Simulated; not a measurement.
Input (CCSD(T)/cc-pVQZ):

Input:
```yaml
crystal:
  periodic: [false, false, false]
  atoms:
    - {symbol: Ga, position_ang: [0.04807129, 0.06649659, -0.24837761]}
    - {symbol: C, position_ang: [-0.15607964, 2.04685315, -0.28099346]}
    - {symbol: C, position_ang: [1.88277316, -0.73062659, -0.15074237]}
    - {symbol: C, position_ang: [-1.45699388, -1.08713406, -0.89257023]}
    - {symbol: H, position_ang: [0.02666227, 2.43079919, -1.28822855]}
    - {symbol: H, position_ang: [0.55478139, 2.53205218, 0.39033267]}
    - {symbol: H, position_ang: [-1.16435032, 2.34854139, 0.00847975]}
    - {symbol: H, position_ang: [2.37265206, -0.66737192, -1.12602838]}
    - {symbol: H, position_ang: [1.86077665, -1.78748044, 0.12729900]}
    - {symbol: H, position_ang: [2.52073995, -0.19678444, 0.55850191]}
    - {symbol: H, position_ang: [-1.49505407, -1.08023488, -1.98512188]}
    - {symbol: H, position_ang: [-1.34124927, -2.12928456, -0.58393385]}
    - {symbol: H, position_ang: [-2.42638803, -0.72487159, -0.54035240]}
    - {symbol: O, position_ang: [-0.40351802, -0.30912026, 1.96522661]}
    - {symbol: H, position_ang: [-1.14569641, -0.92437232, 2.01451668]}
    - {symbol: H, position_ang: [0.35686221, -0.76397989, 2.34826447]}
basis:
  gaussian:
    orbitals: cc-pVQZ
magnetization: {spin_polarized: false}
correlation: {method: ccsd_t, electrons: outside_noble_gas}
```

End of the output:

```
mean field -57640.85972957 eV, -2118.2625246836 hartree, gradient 4.7e-6 eV, S^2 0.000000; 0 other end points of the search recorded, 0 dependent functions left out
18 core orbitals not correlated, not the lowest: weight in the atoms' cores, before any rotation towards them, 0.992 or more for the frozen orbitals, at most 0.006 for the correlated occupied ones
reference -57640.85972957 eV, -2118.2625246836 hartree; 16, 16 occupied and 584, 584 virtual orbitals, 3594 factors
second order -25.88258123 eV of doubles, -0.00000000 eV of singles
coupled cluster: 47.63 GiB planned
cycle   1  -26.41963525 eV  change   -5.4e-1 eV  update   9.1e-2
cycle   2  -26.98970937 eV  change   -5.7e-1 eV  update   2.6e-2
cycle   3  -27.08079334 eV  change   -9.1e-2 eV  update   1.1e-2
cycle   4  -27.07524172 eV  change    5.6e-3 eV  update   2.2e-3
cycle   5  -27.07569462 eV  change   -4.5e-4 eV  update   8.4e-4
cycle   6  -27.07580240 eV  change   -1.1e-4 eV  update   2.1e-4
cycle   7  -27.07565925 eV  change    1.4e-4 eV  update   7.6e-5
cycle   8  -27.07565226 eV  change    7.0e-6 eV  update   2.6e-5
perturbative correction -1.02021142 eV, -0.0374920783 hartree
Total energy: -57668.95559325 eV, -2119.2950286297 hartree
```
